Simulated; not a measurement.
Someone proposes this structure and relaxes it. CoH3, multiplicity 1.

```xyz
4

Co    -0.0149    -0.0033    -0.0009
H      1.5900    -0.0333     0.0084
H     -0.7633     1.3683     0.0067
H     -0.8118    -1.3316    -0.0142
```
Charge 0, spin multiplicity 1.

Q: Describe the outcome of relaxing it with PBE0/def2-TZVP, unrestricted.

A: After 11 energy evaluations the energy has fallen by 39.4 kcal/mol and it rearranges, and the centre is linear (hydride, Co and the midpoint of the other two H atoms in a line), with a short H···H contact of 0.81 Å; an H2 unit (H3–H4 0.81 Å) sits side-on at Co1. Against the intended bonding: Newly counted as bonds: H3–H4 (2.70 → 0.81 Å). The end point (C2v): minimum.

Final distances Co1–H2 1.560 Å, Co1–H3 1.680 Å, Co1–H4 1.680 Å; angles at Co1 28, 166, 166°.

At this level the state lies 16.4 kcal/mol above the end found at multiplicity 3. With <S²> = 1.00, this M_S = 0 solution mixes singlet and triplet and is not a pure singlet. Bonds are judged by distance (1.2 times the sum of covalent radii, 1.32 for bridging hydrogen, 1.5 where pieces are held stiffly; atoms across a flat four-ring of two O, N, S or halogen bridges, and doubly bridged s-block atoms, are not joined).
